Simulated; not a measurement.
Starting geometry of a relaxation: SnH4 (intended: SMILES [SnH4]), bond Sn1-H5 stretched by 0.5 A.

```xyz
5

Sn    -0.0875    -0.0395    -0.0178
H     -1.1687     1.0803    -0.5021
H      0.1234    -1.1339    -1.2121
H     -0.6500    -0.8120     1.3134
H      1.7828     0.9052     0.4185
```
Charge 0, spin multiplicity 1.

Where does a relaxation with frozen-core CCSD(T)/def2-TZVP with def2 ECPs, restricted as run take it?

After 5 energy evaluations the energy has fallen by 20.9 kcal/mol and the intended bonds are there. Against the start: Newly counted as bonds: Sn1–H5 (2.14 → 1.70 Å). The end point (Td): minimum.

Final geometry:
```xyz
5

Sn     0.0000     0.0000     0.0000
H     -1.1239     1.1704    -0.4965
H      0.2228    -1.1335    -1.2431
H     -0.5791    -0.7879     1.3868
H      1.4802     0.7510     0.3527
```

Frozen orbitals beyond the core potentials: 4. Bonds are judged by distance (1.2 times the sum of covalent radii, 1.32 for bridging hydrogen, 1.5 where pieces are held stiffly; atoms across a flat four-ring of two O, N, S or halogen bridges, and doubly bridged s-block atoms, are not joined).
